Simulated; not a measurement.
Cost and result up the ladder for Co(NCS)2(py)2 (C₁₂H₁₀CoN₄S₂) (29 atoms). Charge 0, multiplicity 4. Geometry: PBE-D4/def2-SVP.

```tsv
atom	x (Å)	y (Å)	z (Å)
Co1	-1.2515	0.3023	-0.3558
N2	-1.4022	2.0099	-1.1288
C3	-1.5867	3.0967	-1.6181
S4	-1.7980	4.5521	-2.2663
N5	-2.4741	-1.0720	0.0318
C6	-3.3083	-1.9134	0.2577
S7	-4.3940	-3.0556	0.5716
N8	-0.3824	0.6734	1.4329
C9	0.2447	1.8508	1.6611
C10	0.8329	2.1549	2.8927
C11	0.7711	1.2096	3.9279
C12	0.1128	-0.0067	3.6900
C13	-0.4521	-0.2369	2.4317
H14	0.2481	2.5622	0.8202
H15	1.3283	3.1267	3.0328
H16	1.2226	1.4210	4.9088
H17	0.0283	-0.7752	4.4721
H18	-0.9944	-1.1662	2.1959
N19	0.1349	-0.6142	-1.5087
C20	0.2227	-1.9645	-1.5360
C21	1.1501	-2.6344	-2.3401
C22	2.0187	-1.8835	-3.1469
C23	1.9187	-0.4839	-3.1223
C24	0.9645	0.1130	-2.2924
H25	-0.4941	-2.5039	-0.8968
H26	1.1818	-3.7338	-2.3321
H27	2.7574	-2.3822	-3.7921
H28	2.5693	0.1483	-3.7442
H29	0.8309	1.2055	-2.2467
```

The program on 2 threads of AMD EPYC 7R13 on a shared host and a share (18 GiB) of an NVIDIA H100 80GB HBM3. Times are rough, and most runs start from the orbitals of an earlier one. r2SCAN0-D4/def2-TZVP serves as the yardstick here, not as an exact answer. Differences are given only for rows in sets of like size (and for xTB, whose basis is part of the method), since another set adds its own error. Binding counts from free atoms at the same level (Co quartet, N quartet, C triplet, S triplet, H doublet; other spins of the atoms weren't run), without zero-point energy or a counterpoise term.

Single mean-field runs in def2-TZVP are fitted with def2-universal-jkfit.

Run but left out: HF/STO-3G, HF/def2-TZVP, MP2/def2-SVP (⟨S²⟩ 4.69 to 6.20, where a pure state has 3.75).

| level | functions | wall time | binding energy per atom (eV) | difference from r2SCAN0-D4/def2-TZVP (eV) |
| --- | --- | --- | --- | --- |
| PBE-D4/def2-SVP | 341 | 12 s | 5.22 | – |
| PBE0-D4/def2-SVP | 341 | 15 s | 5.04 | – |
| PBE-D4/def2-TZVP | 675 | 18 s | 5.13 | 0.32 |
| r2SCAN-D4/def2-TZVP (with forces) | 675 | 19 s | 4.93 | 0.12 |
| r2SCAN0-D4/def2-TZVP | 675 | 28 s | 4.80 | 0.00 |
| PBE0-D4/def2-TZVP (with forces) | 675 | 33 s | 4.96 | 0.16 |
